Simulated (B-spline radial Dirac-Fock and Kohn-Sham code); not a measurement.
The N5-O23O23 Auger spectrum of Pa

System: the free protactinium atom, configuration 1s2 2s2 2p6 3s2 3p6 3d10 4s2 4p6 4d10 4f14 5s2 5p6 5d10 5f2 6s2 6p6 6d2 7s1 (an excited configuration).

These are calculated numbers from a radial B-spline solver; the model is relaxed Dirac-Fock hole states (ΔSCF) with Breit and QED corrections and a finite nucleus. The two-hole levels come from diagonalising the Coulomb interaction among the jj configurations; intensities are independent-particle Coulomb rates. Kinetic energies are from the vacuum level. Correlation energy is missing from these numbers. Open outer shells are spectators and are not coupled to the holes.

```
kinetic energy (eV)  J  leading jj holes (weight)  leading LS term (weight)  intensity (%)
              191.6  0                O2O2 (1.00)                ³P0 (0.62)            5.1
              243.3  2                O2O3 (1.00)                ¹D2 (0.70)           72.1
              246.0  1                O2O3 (1.00)                ³P1 (1.00)            1.8
              290.2  0                O3O3 (1.00)                ¹S0 (0.62)            0.8
              295.4  2                O3O3 (1.00)                ³P2 (0.70)           20.2
```

The strongest line, by its leading LS label ¹D2, lies at 243.3 eV. The mean weight of the leading component is 1.00 in jj and 0.73 in LS coupling, so jj labels describe these levels better.
